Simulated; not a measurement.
Reactions of BH₇O₂Si₂, SMILES `O[SiH2]BO[SiH3]`.

Gas-phase electronic energies from the program, PBE0-D4/def2-TZVP geometries. CCSD(T)/CBS adds triple-zeta CCSD(T) − MP2 to the extrapolated MP2 energy (def2 sets, frozen cores). This one scheme is used for every species. DFT in def2-TZVPP. For Se outer-core shells are correlated without core-valence functions, which leaves a few kJ/mol of doubt a bond. Scalar relativity is left out up to krypton. Each species was taken in one conformer, which may not be the lowest. Close contacts that the SMILES don't draw, and that count in the energies: Se···B 2.31 Å in `BC(O)=[Se]`; H···B 1.34 Å in `BB[SiH2]O`.

```tsv
reaction	CCSD(T)/CBS(def2) (kJ/mol)
`O[SiH2]BO[SiH3]` + `OCS` → `BO[SiH3]` + `O[SiH2]OCS`	-157
`O[SiH2]BO[SiH3]` + `O=CS[SiH3]` → `[SiH3]BO[SiH3]` + `O=CS[SiH2]O`	-26
`O[SiH2]BO[SiH3]` + `BC(O)=[Se]` → `BB[SiH2]O` + `OC(=[Se])O[SiH3]`	?
`O[SiH2]BO[SiH3]` + H₂S → `[SiH3]OBS` + silanol	-106
```

(1) Fill in the missing values. (Best estimate.)

Largest T1 diagnostic: 0.019, for `BC(O)=[Se]`.

Answers

(1) Computed: `O[SiH2]BO[SiH3]` + `BC(O)=[Se]` → `BB[SiH2]O` + `OC(=[Se])O[SiH3]`: +135.1 kJ/mol.

Wall times of runs on species here (3 to 12 atoms): PBE0-D4/def2-TZVPP single point (13 runs), 0.25 to 4.6 s each; PBE0-D4/def2-TZVP vibrational analysis (9 runs), 2.9 s to 3.1 min each. They ran on 2 to 4 threads of various Arm Neoverse and Intel Xeon processors (where recorded). Some hosts were shared with other jobs. The program was a development build.
